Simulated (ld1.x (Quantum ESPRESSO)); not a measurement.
Pseudopotential generation for Mo (Z = 42): PAW, LDA (PZ), fully relativistic.

The input file (ld1.x (Quantum ESPRESSO) 7.5):

```
&input
   title='Mo', zed=42., rel=2, dft='PZ', iswitch=3,
   config='[Kr] 4d5 5s1 5p0', rel_dist='average',
   nld=5, rlderiv=2.95, eminld=-5.0, emaxld=5.0, deld=0.02
 /
 &inputp
   pseudotype=3, lpaw=.true., tm=.true., lloc=-2, rcloc=0.50,
   nlcc=.true., new_core_ps=.true., rcore=0.25,
   which_augfun='BESSEL', rmatch_augfun=0.35,
   file_pseudopw='Mo.UPF', file_wfcaegen='ae.wfc', file_wfcncgen='nc.wfc', file_beta='beta', file_chi='chi', file_wfcusgen='us.wfc'
 /
6
5S  1  0   1.00   0.00  2.35  2.60  0.0
5S  1  0   0.00   1.90  2.35  2.60  0.0
4P  2  1   6.00   0.00  2.45  2.70  0.0
5P  3  1   0.00   0.00  2.45  2.70  0.0
4D  3  2   5.00   0.00  0.35  0.45  0.0
4D  3  2   0.00   0.05  0.35  0.45  0.0
 &test
   configts(1)='4p6 4d5 5s1 5p0'
 /
```

Command:

```bash
ld1.x < Mo.in > Mo.out
```

Output (shortened: banner, matrices, multipoles, cross overlaps and the repeated all-electron block are left out):

```
[... start of the log left out ...]

     Wfc 5S LC norm =  0.99996986 SC norm =  0.00002809 missing  0.00000205
     Speed at rcutus      0.474 a.u.,  v/c =  0.003457,  (v/c)^2 =  0.00001195

     Wfc 4P LC norm =  0.99975581 SC norm =  0.00024417 missing  0.00000002
     Speed at rcutus      0.211 a.u.,  v/c =  0.001541,  (v/c)^2 = -0.00000237

     Wfc 4P LC norm =  0.99976654 SC norm =  0.00023339 missing  0.00000006
     Speed at rcutus      0.222 a.u.,  v/c =  0.001624,  (v/c)^2 = -0.00000264

     Wfc 5P LC norm =  0.99998580 SC norm =  0.00001385 missing  0.00000034
     Speed at rcutus      0.347 a.u.,  v/c =  0.002529,  (v/c)^2 =  0.00000640

     Wfc 5P LC norm =  0.99998671 SC norm =  0.00001058 missing  0.00000271
     Speed at rcutus      0.328 a.u.,  v/c =  0.002393,  (v/c)^2 =  0.00000573

     Wfc 4D LC norm =  0.99989374 SC norm =  0.00010625 missing  0.00000001
     Speed at rcutus      0.910 a.u.,  v/c =  0.006641,  (v/c)^2 =  0.00004411

     Wfc 4D LC norm =  0.99989650 SC norm =  0.00010137 missing  0.00000214
     Speed at rcutus      0.945 a.u.,  v/c =  0.006899,  (v/c)^2 =  0.00004759
      Wfc-us  5S rcutus= 2.618  Estimated cut-off energy=    17.74 Ry
      Wfc-us  5S rcutus= 2.618  Estimated cut-off energy=     9.99 Ry
      Wfc-us  4P rcutus= 2.684  Estimated cut-off energy=    12.47 Ry
      Wfc-us  4P rcutus= 2.684  Estimated cut-off energy=    12.41 Ry
      Wfc-us  5P rcutus= 2.684  Estimated cut-off energy=     9.62 Ry
      Wfc-us  5P rcutus= 2.684  Estimated cut-off energy=     9.54 Ry
      Wfc-us  4D rcutus= 0.455  Estimated cut-off energy=   643.96 Ry
      l=   2 integral=    0.000005437 r(ikk)     0.535170646

 %%%%%%%%%%%%%%%%%%%%%%%%%%%%%%%%%%%%%%%%%%%%%%%%%%%%%%%%%%%%%%%%%%%%%%%%%%%%%%
     Error in routine compute_chi (1):
     chi too large beyond r_c
 %%%%%%%%%%%%%%%%%%%%%%%%%%%%%%%%%%%%%%%%%%%%%%%%%%%%%%%%%%%%%%%%%%%%%%%%%%%%%%

     stopping ...
```

The run stopped because the function χ = (ε − T − V_loc)φ does not vanish beyond the cutoff radius.

The run took about 0.16 s on one core of a shared server CPU.
